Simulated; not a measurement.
The einsteinium ion Es3+, 96 electrons, occupied as [Rn] 5f10.

Method: Dirac Kohn-Sham, PBEsol, spin-unpolarised, spherical densities, finite nucleus; open shells fill j = l - 1/2 first; Fermi nuclear charge, rms radius 5.85 fm (estimated from 0.836 A^(1/3) + 0.57 fm); computed with a radial shooting solver on a logarithmic mesh with Libxc functionals.

Energy parts (eV):
total: -924100.95
kinetic: 1180842.88
electron-nucleus: -2428596.55
Hartree: 338375.15
exchange-correlation: -14722.42

Orbitals (lengths in bohr, moments of r in powers of bohr; <r^-3> diverges for s and p1/2; r(90%) holds 90 % of the orbital's charge):
orbital  occ.  eigenvalue (eV)  <r^-3>      <r>       <r^4>  r(90%)  small-component weight
1s1/2       2        -138573.7       -  0.01221   1.316e-07  0.0228                1.51e-01
2s1/2       2        -26654.51       -  0.05033  0.00001714  0.0802                3.62e-02
2p1/2       2        -25810.10       -  0.04025   9.529e-06  0.0689                3.65e-02
2p3/2       4        -20264.02   46270  0.05149  0.00002060  0.0838                2.98e-02
3s1/2       2        -6903.795       -   0.1315   0.0006086   0.195                1.26e-02
3p1/2       2        -6508.719       -   0.1229   0.0005071   0.187                1.26e-02
3p3/2       4        -5206.543   11860   0.1430   0.0008871   0.214                1.06e-02
3d3/2       4        -4581.543    2126   0.1227   0.0005503   0.191                1.05e-02
3d5/2       6        -4329.290    1562   0.1285   0.0006424   0.198                1.00e-02
4s1/2       2        -1852.172       -   0.2840     0.01191   0.407                4.70e-03
4p1/2       2        -1668.264       -   0.2809     0.01186   0.407                4.60e-03
4p3/2       4        -1316.298    3258   0.3194     0.01950   0.461                3.84e-03
4d3/2       4        -1024.741   557.5   0.3133     0.01958   0.463                3.63e-03
4d5/2       6        -961.8871   397.3   0.3244     0.02233   0.479                3.45e-03
4f5/2       6        -577.5938   102.5   0.3076     0.02107   0.473                3.11e-03
4f7/2       8        -560.2472   94.95   0.3129     0.02242   0.480                3.04e-03
5s1/2       2        -446.1537       -   0.5785      0.1959   0.816                1.62e-03
5p1/2       2        -370.4447       -   0.5961      0.2266   0.847                1.52e-03
5p3/2       4        -279.8794   833.4   0.6771      0.3774   0.962                1.23e-03
5d3/2       4        -168.7445   121.9   0.7417      0.5858    1.08                1.02e-03
5d5/2       6        -155.2883   85.20   0.7694      0.6803    1.12                9.56e-04
5f5/2       6         -34.4766   11.84    1.080       3.992    1.71                5.16e-04
5f7/2       4         -32.5744   10.63    1.112       4.567    1.77                4.91e-04
6s1/2       2         -86.3672       -    1.267       4.594    1.80                3.98e-04
6p1/2       2         -63.5327       -    1.400       7.120    2.01                3.23e-04
6p3/2       4         -48.7731   128.0    1.642       13.51    2.36                2.33e-04
6d3/2       0         -24.0166   10.36    2.268       54.20    3.37                1.16e-04
6d5/2       0         -22.8983   7.047    2.367       63.80    3.51                1.06e-04
7s1/2       0         -23.9954       -    2.967       134.1    4.19                7.73e-05

The highest occupied level is 5f7/2 at -32.574 eV. For comparison, the ionisation energy in NIST's Atomic Spectra Database is 38.8 eV (semi-empirical). In exact Kohn-Sham theory the highest level is minus the ionisation energy, but local and semilocal functionals leave it too shallow, through self-interaction and a potential that decays too fast; potentials with the right tail come closer.

Beside tabulated values, note that spin-unpolarised runs miss the spin-polarisation part of the exchange energy of open shells.

Run time: the calculation behind this took 0.28 s of wall time on one thread (processor not recorded).
